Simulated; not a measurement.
Reactions of CH$_{4}$AlClOSi, SMILES `[AlH2][CH]1O[SiH]1Cl`.

Isolated molecules relaxed with PBE0-D4/def2-TZVP; ΔE leaves out vibrations. CCSD(T)/CBS is the MP2 limit (def2-TZVPP, def2-QZVPP) plus CCSD(T) − MP2 in def2-TZVPP, frozen cores. This one scheme is used for every species, atoms too. For atomizations the MP2-based limit and the directly extrapolated one differ by several kJ/mol either way, and by 10 to 25 for some Ge, Se and Sn compounds, so smaller differences from it don't rank the levels. Double bonds are as drawn, so ΔE can hold a change between cis and trans. Open shells (•) are unrestricted, without spin–orbit coupling. Spin–orbit coupling would lower the free atoms: a little for Al, C, Cl, O, Si. def2 core potentials past Kr. Bonds to I, Sn are less sure, by a few kJ/mol each and by 10 to 20 or more in all where they break to atoms, as the def2 sets lack core-valence functions. Each species was taken in one conformer, which may not be the lowest.

(1) Order these by ΔE at CCSD(T)/CBS, lowest first. (Estimate.)
A. `[AlH2][C@@H]1O[Si@H]1Cl` + `O/C=N/[SiH3]` → `[AlH2][O]/C=N\[SiH3]` + `Cl[SiH]1CO1`
B. `[AlH2][C@@H]1O[Si@H]1Cl` + `N[SiH2][SiH3]` → `[AlH2][NH][SiH2][SiH3]` + `Cl[SiH]1CO1`
C. `[AlH2][C@@H]1O[Si@H]1Cl` + `C[S][SnH2][CH3]` → `[CH3][SnH2][AlH2]` + `CS[C@H]1O[Si@@H]1Cl`
D. `[AlH2][C@@H]1O[Si@H]1Cl` + `CN(C)C` → `CN(C)[CH2][AlH2]` + `Cl[SiH]1CO1`
E. `[AlH2][C@@H]1O[Si@H]1Cl` → Al• + C• + Cl• + 4 H• + O• + Si•
F. `[AlH2][C@@H]1O[Si@H]1Cl` + H₂ → `[AlH2][CH]1O[SiH2]1` + HCl
G. `[AlH2][C@@H]1O[Si@H]1Cl` → `[Cl][AlH][SiH]1CO1`
H. `[AlH2][C@@H]1O[Si@H]1Cl` + HI → `[AlH2][I]` + `Cl[SiH]1CO1`

Largest T1 diagnostic: 0.018, for Al•.

Answers

(1) H (-152.4 kJ/mol), A (-111.0 kJ/mol), B (-102.3 kJ/mol), G (-66.2 kJ/mol), D (+27.5 kJ/mol), C (+51.6 kJ/mol), F (+82.9 kJ/mol), E (+2961.3 kJ/mol).

Wall-clock times of runs on species here (2 to 15 atoms): CCSD(T)/def2-QZVPP single point (5 runs), 0.15 to 20 s each on 2 to 4 threads, plus one NVIDIA H100 GPU for one of the runs; MP2/def2-QZVPP single point (12 runs), 18 to 37 s each on 2 to 4 threads; PBE0-D4/def2-TZVP relaxation (17 runs), 0.15 s to 2.5 min each on 2 to 4 threads; PBE0-D4/def2-TZVP vibrational analysis (13 runs), 0.15 s to 5.3 min each on 2 to 4 threads. They ran on various Arm Neoverse and Intel Xeon processors (where recorded). Some hosts and some GPUs were shared, and the program was a development build.
